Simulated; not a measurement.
Isoelectronic series with 9 electrons, each ion in its NIST ground configuration. Calculated with a radial shooting solver on a logarithmic mesh with Libxc functionals: scalar-relativistic Kohn-Sham, r2SCAN, spin-unpolarised, spherical densities, finite nucleus; meta-GGA in the generalised Kohn-Sham scheme; Fermi nuclear charge, rms radius of each element as measured or else 0.836 A^(1/3) + 0.57 fm. Total energies (hartree) and mean radii <r> (bohr):

F: configuration [He] 2s2 2p5; E (hartree) -99.77706; 2p 1.097; 2s 1.002
Cl8+: configuration [He] 2s2 2p5; E (hartree) -433.65499; 2p 0.3862; 2s 0.4281
Mn16+: configuration [He] 2s2 2p5; E (hartree) -1012.31331; 2p 0.2370; 2s 0.2703
As24+: configuration [He] 2s2 2p5; E (hartree) -1841.29151; 2p 0.1707; 2s 0.1965
Nb32+: configuration [He] 2s2 2p5; E (hartree) -2928.96195; 2p 0.1330; 2s 0.1534
In40+: configuration [He] 2s2 2p5; E (hartree) -4286.81730; 2p 0.1085; 2s 0.1250
La48+: configuration [He] 2s2 2p5; E (hartree) -5930.1079; 2p 0.09139; 2s 0.1047
Tb56+: configuration [He] 2s2 2p5; E (hartree) -7878.7912; 2p 0.07862; 2s 0.08939
Ta64+: configuration [He] 2s2 2p5; E (hartree) -10158.8891; 2p 0.06873; 2s 0.07730
Tl72+: configuration [He] 2s2 2p5; E (hartree) -12804.9423; 2p 0.06081; 2s 0.06744
Ac80+: configuration [He] 2s2 2p5; E (hartree) -15862.8184; 2p 0.05431; 2s 0.05914
Bk88+: configuration [He] 2s2 2p5; E (hartree) -19395.8538; 2p 0.04886; 2s 0.05198
Db96+: configuration [He] 2s2 2p5; E (hartree) -23492.9688; 2p 0.04422; 2s 0.04566

Run times: 13 timed runs behind this needed 0.03 to 0.04 s of wall time each (median 0.03 s), on one thread (processor not recorded).
